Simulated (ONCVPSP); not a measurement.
LDA (Perdew-Zunger) ONCV dataset for Pm (Z = 61), scalar-relativistic all-electron reference.

The input file (ONCVPSP 4.0.1):

```
# ATOM AND REFERENCE CONFIGURATION
# atsym  z   nc   nv     iexc    psfile
  Pm 61.00   10    5        3      upf
#
#   n    l    f
    1    0    2.00
    2    0    2.00
    2    1    6.00
    3    0    2.00
    3    1    6.00
    3    2   10.00
    4    0    2.00
    4    1    6.00
    4    2   10.00
    4    3    4.00
    5    0    2.00
    5    1    6.00
    5    2    1.00
    6    0    1.75
    6    1    0.25
#
# PSEUDOPOTENTIAL AND OPTIMIZATION
# lmax
    3
#
#   l,   rc,      ep,       ncon, nbas, qcut
    0    2.50    0.00    4    8    4.80
    1    2.80    0.00    4    7    6.00
    2    2.65    0.00    4    7    3.10
    3    2.70    0.44    4    8    3.70
#
# LOCAL POTENTIAL
# lloc, lpopt,  rc(5),   dvloc0
    4    5    2.20    4.00
#
# VANDERBILT-KLEINMAN-BYLANDER PROJECTORs
# l, nproj, debl
    0    3    3.50
    1    2    0.40
    2    1    1.90
    3    2    1.50
#
# MODEL CORE CHARGE
# icmod, fcfact, rcfact
    2    0.60    0.65
#
# LOG DERIVATIVE ANALYSIS
# epsh1, epsh2, depsh
   -3.00    5.00    0.02
#
# OUTPUT GRID
# rlmax, drl
    6.00    0.01
#
# TEST CONFIGURATIONS
# ncnf
    4
# nvcnf
#   n    l    f
    5
    5    0    2.00
    5    1    6.00
    5    2    1.00
    6    0    2.00
    6    1    0.00
#
    5
    5    0    2.00
    5    1    6.00
    5    2    1.00
    6    0    1.00
    6    1    0.00
#
    5
    5    0    2.00
    5    1    6.00
    5    2    1.00
    6    0    0.00
    6    1    0.00
#
    5
    5    0    2.00
    5    1    6.00
    5    2    1.00
    6    0    0.00
    6    1    2.00
#
```

Command:

```bash
oncvpsp.x < Pm.dat > Pm.out
```

Output (shortened: citation, most of the input echo, consistency checks and plot data are left out):

```
[... start of the log left out ...]
         0.00001     0.00027       10.44

Calculating optimized projector #   1

 for l=   2

    Fraction of norm inside rc  0.528614
    Optimizing pswf for qcut=   3.09 a_B^-1,  ecut=   4.78 Ha
    Residual kinetic energy error=  9.57D-03 Ha

    Energy error per electron        Cutoff
         Ha          eV             Ha
         0.01000     0.27211        4.81
         0.00100     0.02721       13.50
         0.00010     0.00272       23.07
         0.00001     0.00027       27.06

   Wellstate for l =  3  n =  5
     eigenvalue =   0.4400
     asymptotic potential =   0.9400
     half-point radius =  5.1898

   Wellstate for l =  3  n =  7
     eigenvalue =   1.9400
     asymptotic potential =   2.4400
     half-point radius =  5.3310

Calculating optimized projector #   1

 for l=   3

    Fraction of norm inside rc  0.159659
    Optimizing pswf for qcut=   3.70 a_B^-1,  ecut=   6.86 Ha
    Residual kinetic energy error=  2.85D-03 Ha
 ERROR pspot:  first pseudo wave function has node,          program will stop
 ERROR pspot: try changing psp parameters for this l
```

The run stopped because the optimised pseudo-wave of the first projector has a node, so the radial equation cannot be inverted for a potential.

The run took about 1.4 s on one core of a shared server CPU.
